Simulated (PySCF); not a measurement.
## GeCl(NCO)3: computed shieldings and shifts

GeCl(NCO)3, C3ClGeN3O3.

Geometry:
```tsv
atom	x (Å)	y (Å)	z (Å)
Ge1	-0.021	-0.001	0.159
Cl2	-0.117	0.049	2.292
N3	1.676	-0.025	-0.388
C4	2.855	-0.047	-0.135
O5	4.003	-0.069	0.046
N6	-0.821	1.434	-0.537
C7	-1.362	2.497	-0.358
O8	-1.892	3.526	-0.251
N9	-0.846	-1.453	-0.472
C10	-1.412	-2.493	-0.240
O11	-1.966	-3.502	-0.083
```

GIAO calculations in PySCF 2.14.0 with density-fitted response routines on the PBE0-D3(BJ)/def2-SVP structure: isolated species, non-relativistic, equivalent atoms averaged; basis pcSseg-1 (pcSseg-2 on Ge).

Q: Give the isotropic shieldings (ppm) with B3LYP, PBE, PBE0.

A: 
```csv
atoms,environment,B3LYP,PBE,PBE0
Ge1,"germanium bonded to Cl, 3 N",1408,1382,1437
Cl2,chlorine bonded to Ge,789,761,812
O5/O8/O11,oxygen bonded to C,173.8,170.2,175.6
N3/N6/N9,"nitrogen bonded to C, Ge",204.6,200.1,208.9
C4/C7/C10,"carbon bonded to N, O",51.4,56.7,55.2
HOMO–LUMO gap (eV),–,7.04,5.19,7.59
```

Q: And the chemical shifts, against references computed in the same way?

A: 
```
    atoms  nucleus, reference  B3LYP    PBE   PBE0
      Cl2           ³⁵Cl, HCl    142    173    131
O5/O8/O11            ¹⁷O, H2O  160.2  164.4  159.0
 N3/N6/N9            ¹⁵N, NH3   59.0   64.9   56.8
C4/C7/C10            ¹³C, TMS  127.9  123.3  129.2
```

Q: Which part of the shielding of Ge1 depends on the functional?

A: Diamagnetic: B3LYP 2760, PBE 2762, PBE0 2761 ppm; paramagnetic: B3LYP -1353, PBE -1380, PBE0 -1324 ppm. The diamagnetic part, set mainly by inner electrons, hardly moves; the paramagnetic part goes with low-lying magnetically allowed excitations and carries the spread.

Relativistic effects, spin–orbit coupling among them, are left out; they matter for Ge and for the light atoms bonded to it. Experimental scales use liquid or dissolved standards, which lie at an offset from isolated NH3 (liquid NH3: subtract about 20 ppm) and H2O (liquid H2O: subtract about 36 ppm).

Wall time of the runs with 11 atoms in the input: B3LYP/pcSseg-1 Ge:pcSseg-2 NMR shielding, 2 min; PBE/pcSseg-1 Ge:pcSseg-2 NMR shielding, 2.8 min; PBE0/pcSseg-1 Ge:pcSseg-2 NMR shielding, 3 min. They ran on one thread of Intel Xeon at 2.5 GHz. The times give a sense of scale, and aren't a controlled comparison. The hosts were shared, so the times are rough.
